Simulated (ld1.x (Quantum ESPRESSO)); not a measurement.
Rb (Z = 37): ultrasoft pseudisation with PBE, scalar-relativistic reference atom.

ld1.x (Quantum ESPRESSO) 7.5 was run on this input:

```
&input
   title='Rb', zed=37., rel=1, dft='PBE', iswitch=3,
   config='[Kr] 4d-2 5s1 5p0',
   nld=3, rlderiv=3.75, eminld=-4.0, emaxld=5.0, deld=0.02
 /
 &inputp
   pseudotype=3, tm=.true., lloc=-1, rcloc=1.80,
   nlcc=.false.,
   which_augfun='PSQ', rmatch_augfun_nc=.true.,
   file_pseudopw='Rb.UPF', file_wfcaegen='ae.wfc', file_wfcncgen='nc.wfc', file_beta='beta', file_chi='chi', file_wfcusgen='us.wfc'
 /
6
4S  1  0   2.00   0.00  1.90  2.30  0.0
5S  2  0   1.00   0.00  1.90  2.30  0.0
4P  2  1   6.00   0.00  3.10  3.45  0.0
5P  3  1   0.00   0.00  3.10  3.45  0.0
4D  3  2  -2.00   0.30  2.30  2.90  0.0
4D  3  2  -2.00   0.65  2.30  2.90  0.0
 &test
   configts(1)='4s2 4p6 5s1 5p0'
 /
```

Command:

```bash
ld1.x < Rb.in > Rb.out
```

Output (shortened: banner, matrices, multipoles, cross overlaps and the repeated all-electron block are left out):

```
Program LD1 v.7.5
     --------------------------- All-electron run ----------------------------

     Rb
     scalar relativistic calculation

     atomic number is 37.00
     dft =PBE   lsd =0 sic =0 latt =0  beta=0.20 tr2=1.0E-14
     Exchange-correlation= PBE
                           (   1   4   3   4   0   0   0)
     mesh =1219 r(mesh) = 100.89517 a.u. xmin = -7.00 dx = 0.01250
     1 Ry =  13.60569312 eV, c = 137.03599908

     n l     nl                  e(Ry)          e(Ha)          e(eV)
     1 0     1S 1( 2.00)     -1104.9653      -552.4827    -15033.8190
     2 0     2S 1( 2.00)      -147.6027       -73.8014     -2008.2376
     2 1     2P 1( 6.00)      -130.8456       -65.4228     -1780.2446
     3 0     3S 1( 2.00)       -21.9027       -10.9513      -298.0010
     3 1     3P 1( 6.00)       -16.5281        -8.2640      -224.8757
     4 0     4S 1( 2.00)        -2.3441        -1.1720       -31.8931
     4 1     4P 1( 6.00)        -1.1733        -0.5867       -15.9639
     3 2     3D 1(10.00)        -7.6412        -3.8206      -103.9637
     5 0     5S 1( 1.00)        -0.1640        -0.0820        -2.2314
     5 1     5P 1( 0.00)        -0.0550        -0.0275        -0.7488

     final scf error:  3.4E-15 reached in  35 iterations

     Etot =   -5962.397269 Ry,   -2981.198635 Ha,  -81122.547526 eV

     Ekin =    6106.474080 Ry,    3053.237040 Ha,   83082.812402 eV
     Encl =  -14369.272565 Ry,   -7184.636283 Ha, -195503.912926 eV
     Eh   =    2501.730071 Ry,    1250.865036 Ha,   34037.771627 eV
     Exc  =    -201.328856 Ry,    -100.664428 Ha,   -2739.218628 eV

     normalization and overlap integrals

     s(1S/1S) =  1.000000  <r> =   0.0403  <r2> =    0.0022  r(max) =   0.0264
     s(2S/2S) =  1.000000  <r> =   0.1778  <r2> =    0.0373  r(max) =   0.1498
     s(2P/2P) =  1.000000  <r> =   0.1551  <r2> =    0.0294  r(max) =   0.1196
     s(3S/3S) =  1.000000  <r> =   0.5106  <r2> =    0.2994  r(max) =   0.4500
     s(3P/3P) =  1.000000  <r> =   0.5188  <r2> =    0.3145  r(max) =   0.4444
     s(4S/4S) =  1.000000  <r> =   1.4556  <r2> =    2.4173  r(max) =   1.2543
     s(4P/4P) =  1.000000  <r> =   1.7265  <r2> =    3.4651  r(max) =   1.4213
     s(3D/3D) =  1.000000  <r> =   0.5253  <r2> =    0.3382  r(max) =   0.3922
     s(5S/5S) =  1.000000  <r> =   5.2464  <r2> =   31.6785  r(max) =   4.3780
     s(5P/5P) =  1.000000  <r> =   7.6044  <r2> =   66.9191  r(max) =   6.2126

     ------------------------ End of All-electron run ------------------------

     --------------------- Generating US pseudopotential ---------------------

      Generating local potential from pseudized AE potential:
      Matching radius rcloc =   1.8000

      Local pseudo, rcloc= 1.802 Estimated cut-off energy=     7.65 Ry
      Wfc-us  4S rcutus= 2.314  Estimated cut-off energy=    10.09 Ry
      Wfc-us  5S rcutus= 2.314  Estimated cut-off energy=    20.31 Ry
      Wfc-us  4P rcutus= 3.452  Estimated cut-off energy=     7.31 Ry
      Wfc-us  5P rcutus= 3.452  Estimated cut-off energy=    13.82 Ry
      Wfc-us  4D rcutus= 2.898  Estimated cut-off energy=    13.68 Ry
      Wfc-us  4D rcutus= 2.898  Estimated cut-off energy=    15.13 Ry

     Q pseudized with Bessel functions
     Expected ecutrho=      81.1307 due to l1=  2   l2=  2

     ------------------- End of pseudopotential generation -------------------

     Computing logarithmic derivative in   3.74474
     Computing logarithmic derivative in   3.74474
     Computing the partial wave expansion
     R is outside the sphere for l=    0 j= 0.00
     R is outside the sphere for l=    0 j= 0.00
     R is outside the sphere for l=    1 j= 0.00
     R is outside the sphere for l=    1 j= 0.00
     R is outside the sphere for l=    2 j= 0.00
     R is outside the sphere for l=    2 j= 0.00

     ---------------------- Testing the pseudopotential ----------------------

     Rb
     scalar relativistic calculation

     atomic number is 37.00   valence charge is  9.00
     dft =PBE   lsd =0 sic =0 latt =0  beta=0.20 tr2=1.0E-14
     mesh =1219 r(mesh) = 100.89517 xmin = -7.00 dx = 0.01250

     n l     nl             e AE (Ry)        e PS (Ry)    De AE-PS (Ry)
     1 0     4S   1( 2.00)       -2.34410       -2.34408       -0.00001
     2 1     4P   1( 6.00)       -1.17332       -1.17331       -0.00001
     2 0     5S   1( 1.00)       -0.16400       -0.16400       -0.00000
     3 1     5P   1( 0.00)       -0.05503       -0.05503       -0.00000

     eps = 8.4E-16  iter =  4

     Etot =   -5962.397269 Ry,   -2981.198635 Ha,  -81122.547526 eV
     Etotps =   -49.389947 Ry,     -24.694973 Ha,    -671.984460 eV

     Ekin =       7.287458 Ry,       3.643729 Ha,      99.150912 eV
     Encl =    -104.622812 Ry,     -52.311406 Ha,   -1423.465872 eV
     Ehrt =      39.688843 Ry,      19.844421 Ha,     539.994213 eV
     Ecxc =      -7.358643 Ry,      -3.679322 Ha,    -100.119440 eV
     Epseu=      15.615208 Ry,       7.807604 Ha,     212.455726 eV

     ---------------------- End of pseudopotential test ----------------------
```

The ghost test of this file was not conclusive. Its overlap operator is not positive definite in a basis up to 400 Ry (lowest eigenvalue p -1.42), so the file is unfit for use: the generalised eigenproblem breaks down once the basis is large enough, and its test numbers describe a broken file.

Generation and configuration tests took about 1.6 s on one core of a shared server CPU.
